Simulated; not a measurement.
From Ti to Hf: the HOMO–LUMO gap

One atom is swapped for its congeners: Ti(CH3)4; Zr(CH3)4; Hf(CH3)4. All are singlets with charge 0.

Shapes, held fixed at every level: PBE0-D4/def2-TZVP. Programs: an electronic-structure code. Values in eV.

```tsv
level	Ti(CH3)4	Zr(CH3)4	Hf(CH3)4
SPW92/def2-TZVPP	3.35	4.23	4.62
r2SCAN-D4/def2-TZVPP	4.07	4.92	5.37
B3LYP-D4/def2-TZVPP	5.66	6.20	6.60
BHLYP-D4/def2-TZVPP	8.90	9.04	9.18
r2SCAN0-D4/def2-TZVPP	6.56	7.05	7.47
wB97X-V/def2-TZVPP	11.06	11.31	11.46
wB97M-V/def2-TZVPP	10.89	10.64	10.81
```

At wB97M-V/def2-TZVPP the HOMO–LUMO gap isn't monotonic: it is largest for Ti and smallest for Zr (10.89 and 10.64 eV). 1 of 7 levels show this order throughout; 1 agree on the largest and the smallest. For atoms past krypton def2 sets carry core potentials with scalar relativity. Orbital gaps aren't excitation energies, and the LUMO depends on the basis.

Timing: 21 timed runs behind this (inputs of 17 atoms) needed 1.7 to 21 s of wall time each (median 4.4 s), on one NVIDIA H100 GPU, with 2 threads of AMD EPYC 7R13. The hosts and some GPUs were shared with other jobs. The program was a development build.
